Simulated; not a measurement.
CH8AlPSi2 (`[AlH2][PH][SiH]1C[SiH2]1`). The species carries charge 0 and has multiplicity 1.

```xyz
13

Al   -1.228   -1.348   -0.684
P     0.241   -2.335    1.028
Si    0.136   -0.175    1.229
C     1.212    1.185    0.584
Si   -0.164    1.194   -0.742
H    -2.759   -1.330   -0.270
H    -0.668   -1.696   -2.128
H     1.352   -2.201    0.144
H    -0.913    0.341    2.140
H     1.308    2.062    1.219
H     2.173    0.869    0.182
H     0.401    1.092   -2.107
H    -1.091    2.342   -0.594
```

List the harmonic frequencies (cm⁻¹, unscaled) at PBE0-D4/def2-TZVP. (An estimate is asked.)

Computed: 70, 158, 177, 247, 319, 342, 356, 388, 437, 459, 511, 534, 566, 581, 601, 639, 671, 714, 746, 792, 851, 890, 915, 935, 1370, 1905, 1922, 2233, 2243, 2257, 2379, 3119, 3199.

Is this a minimum?

Yes, all 33 modes are real.

Give the ideal-gas thermochemistry at 298.15 K and 1 bar (rigid rotor, harmonic oscillator; point group C1, symmetry number 1).

Zero-point energy 200.5 kJ/mol; H(298) − E = 226.7 kJ/mol; entropy 380.5 J/(mol·K), of which translation 170.0, rotation 119.1, vibration 91.4; G(298) − E = 113.3 kJ/mol. Modes under 100 cm⁻¹ are hindered rotations or soft bends, so the harmonic entropy is rough.

And at 400, 500, 600, 800 and 1000 K?


```csv
T (K),H − E (kJ/mol),S (J/mol/K),G − E (kJ/mol)
400,243.7,429.4,72.0
500,262.8,472.0,26.9
600,283.7,510.0,-22.3
800,329.3,575.5,-131.0
1000,378.8,630.6,-251.8
```

Rotational constants (cm⁻¹)?

0.09618, 0.05415, 0.03885.

Wall times of runs on this molecule (13 atoms): PBE0-D4/def2-TZVP relaxation, 69 s; PBE0-D4/def2-TZVP vibrational analysis, 4.7 min. They ran on 4 threads of Arm Neoverse V2. The hosts were shared, so the times are rough. The program was a development build.
